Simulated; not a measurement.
Results of a calculation; reference values are marked as such.
All-electron atom: Lv in [Rn] 5f14 6d10 7s2 7p3 7d1 (a chosen configuration; the ground configuration is not known). Code: a radial shooting solver on a logarithmic mesh with Libxc functionals. Model: scalar-relativistic Kohn-Sham, exchange-only B88, spin-unpolarised, spherical densities, point nucleus.

Unscreened Slater integrals over Kohn-Sham orbitals (eV).

integral,value
"F0(7d,7d)",2.7017
"F2(7d,7d)",1.2841
"F4(7d,7d)",0.80650
"F0(7d,7p)",3.6600
"F2(7d,7p)",0.95498
"G1(7d,7p)",0.66785
"G3(7d,7p)",0.41102
"F0(7d,7s)",3.7287
"G2(7d,7s)",0.094577
"F0(7d,6d)",3.7563
"F2(7d,6d)",0.34015
"F4(7d,6d)",0.10152
"G0(7d,6d)",0.041514
"G2(7d,6d)",0.053239
"G4(7d,6d)",0.044175
"F0(7p,7p)",8.4565
"F2(7p,7p)",4.5874
"F0(7p,7s)",9.8319
"G1(7p,7s)",4.5749
"F0(7p,6d)",10.370
"F2(7p,6d)",3.5227
"G1(7p,6d)",1.4506
"G3(7p,6d)",1.1915
"F0(7s,7s)",12.734
"F0(7s,6d)",14.328
"G2(7s,6d)",4.8754
"F0(6d,6d)",17.465
"F2(6d,6d)",9.3950
"F4(6d,6d)",6.3682

Derived for the open shells (J is the average intra-shell exchange parameter used in DFT+U). 7p: J = F2/5 = 0.9175 eV. 7d: Racah B = F2/49 - 5 F4/441 = 0.01706 eV, C = 35 F4/441 = 0.06401 eV, C/B = 3.75, F4/F2 = 0.628, J = (F2 + F4)/14 = 0.1493 eV.

The run behind this took 0.24 s on one thread (processor not recorded).
